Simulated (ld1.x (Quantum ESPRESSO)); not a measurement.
**Pseudopotential generation for krypton: ultrasoft, PBEsol, scalar-relativistic.**

| Quantity | Value |
| --- | --- |
| Element | Kr (Z = 36) |
| Generator | ld1.x (Quantum ESPRESSO) 7.5 |
| Type | ultrasoft |
| Functional | PBEsol |
| Relativity | scalar-relativistic |
| Frozen core | [Ar] |
| Valence charge | 18 |
| Reference configuration | 3d10 4s2 4p4 (charge +2) |
| Partial waves | 4s (bound): rcut 1.35, rcutus 1.45 bohr; 4s channel at -1.05 Ry: rcut 1.35, rcutus 1.45 bohr; 4p (bound): rcut 1.35, rcutus 1.65 bohr; 4p channel at -1.8 Ry: rcut 1.35, rcutus 1.65 bohr; 3d (bound): rcut 0.55, rcutus 0.75 bohr; 3d channel at -4.35 Ry: rcut 0.55, rcutus 0.75 bohr |
| Local potential | all-electron potential smoothed inside 0.65 bohr (lloc = -2) |
| Core correction | a·sin(br)/r model core inside 0.60 bohr |
| Augmentation charge | built from norm-conserving waves at rcut, not smoothed further |

All-electron outer shells of the reference configuration (PBEsol, scalar-relativistic, ld1.x):

```json
{"shell": "3p", "level (eV)": "-220.41", "outermost node (bohr)": "0.20", "outermost maximum (bohr)": "0.46"}
{"shell": "3d", "level (eV)": "-106.82", "outermost node (bohr)": "–", "outermost maximum (bohr)": "0.41"}
{"shell": "4s", "level (eV)": "-46.09", "outermost node (bohr)": "0.64", "outermost maximum (bohr)": "1.32"}
{"shell": "4p", "level (eV)": "-30.99", "outermost node (bohr)": "0.67", "outermost maximum (bohr)": "1.48"}
```

Results:

```json
{
  "Cutoffs needed": "300 Ry and over 300 Ry (the cutoffs (Ry, on a coarse ladder) from which the occupation-weighted sum of valence levels, in a spherical-Bessel basis at the reference potential, stays within 10 and 1 mRy of its value at 400 Ry)",
  "Ghost test": "ghost state, extra bound levels that the all-electron valence spectrum of the same l lacks: s at -229.1 eV; a true bound ghost makes a file unfit for plane-wave use (spherical-Bessel basis up to 400 Ry, 20 bohr box)",
  "Configuration tests": "test run stopped at test 4 of 7 (negative rho)",
  "Lowest eigenvalue of the overlap operator": "0.22 (s channel)"
}
```

Generation and tests took about 1.7 s on one core of a shared server CPU.
